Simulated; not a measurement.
Consider the substitution at a C–C bond: `CCCCCCCC#N` + H₂S → `CCCCCCCS` + `C#N`.

Gas-phase electronic energies from the program, PBE0-D4/def2-TZVP geometries. CCSD(T)/CBS is the MP2 limit (def2-TZVPP, def2-QZVPP) plus CCSD(T) − MP2 in def2-TZVPP, frozen cores. This one scheme is used for every species. Functionals use def2-TZVPP. One conformer a species, not always the lowest.

`CCCCCCCC#N`:

Cartesian coordinates in Å:
```
C 1.412 0.876 3.566
C 1.024 -0.017 2.401
C 0.264 0.723 1.313
C -0.131 -0.162 0.142
C -0.883 0.592 -0.944
C -1.388 -0.276 -2.086
C -0.256 -0.915 -2.892
C -0.750 -1.687 -4.020
N -1.163 -2.291 -4.906
H 0.528 1.315 4.037
H 1.956 0.321 4.334
H 2.051 1.700 3.236
H 0.412 -0.851 2.763
H 1.924 -0.470 1.968
H 0.876 1.557 0.947
H -0.636 1.178 1.744
H -0.754 -0.989 0.506
H 0.774 -0.622 -0.271
H -1.743 1.098 -0.492
H -0.243 1.388 -1.345
H -2.002 0.324 -2.763
H -2.037 -1.067 -1.696
H 0.421 -0.144 -3.274
H 0.345 -1.581 -2.266
```

H₂S:

Cartesian coordinates in Å:
```
S -0.410 -0.457 -0.085
H -0.419 0.859 -0.342
H 0.829 -0.403 0.427
```

`CCCCCCCS`:

Cartesian coordinates in Å:
```
C -0.652 3.018 -1.285
C -1.464 1.749 -1.493
C -0.809 0.494 -0.932
C -0.663 0.497 0.584
C -0.160 -0.820 1.160
C 1.268 -1.161 0.771
C 1.776 -2.461 1.369
S 0.920 -3.954 0.794
H -1.132 3.877 -1.758
H -0.530 3.254 -0.226
H 0.348 2.917 -1.718
H -2.455 1.871 -1.040
H -1.638 1.607 -2.565
H 0.173 0.368 -1.403
H -1.401 -0.381 -1.224
H 0.008 1.306 0.895
H -1.639 0.726 1.027
H -0.222 -0.779 2.255
H -0.821 -1.635 0.847
H 1.935 -0.353 1.102
H 1.366 -1.210 -0.318
H 2.846 -2.584 1.193
H 1.628 -2.468 2.453
H 1.319 -3.877 -0.486
```

`C#N`:

```xyz
3

C    -0.010    0.010    0.022
N     0.412   -0.436   -0.946
H    -0.402    0.426    0.924
```

| level | ΔE (kcal/mol) |
| --- | --- |
| LC-ωPBE | 13.7 |
| MP2/CBS(def2) | 10.8 |

(1) What does CCSD(T)/CBS give? (An estimate is asked.)

Largest T1 diagnostic among the species: 0.014.

Answers

(1) The program gave: +11.1 kcal/mol. The listed levels differ from it by 2.6, -0.3 kcal/mol.

At CCSD(T), def2-SVP lies +1.3 kcal/mol from the extrapolated value and def2-TZVPP +0.5 kcal/mol. In def2-TZVPP, CCSD(T) changes the Hartree–Fock value by −3.7 kcal/mol (the triples alone add −0.7 kcal/mol) and MP2 changes it by −4.0 kcal/mol.

CCSD(T)/CBS has its own doubt, a few kJ/mol and more with outer-core shells, so smaller differences from it don't rank the levels.

Wall times of runs on species here (3 to 24 atoms): CCSD(T)/def2-SVP single point (4 runs), 0.15 to 20 s each on 2 to 5 threads, plus one NVIDIA H100 GPU for 2 of the runs; PBE0-D4/def2-TZVPP single point (4 runs), 0.25 to 16 s each on 2 to 5 threads, plus one NVIDIA H100 GPU for 2 of the runs; MP2/def2-QZVPP single point (2 runs), 8 to 23 s each on one NVIDIA H100 GPU, with 4 to 5 threads; CCSD(T)/def2-TZVPP single point (4 runs), 0.3 to 49 s each on 2 to 5 threads, plus one NVIDIA H100 GPU for 2 of the runs. The processor was AMD EPYC 7R13 (where recorded). Some hosts and some GPUs were shared with other jobs. The program was a development build.
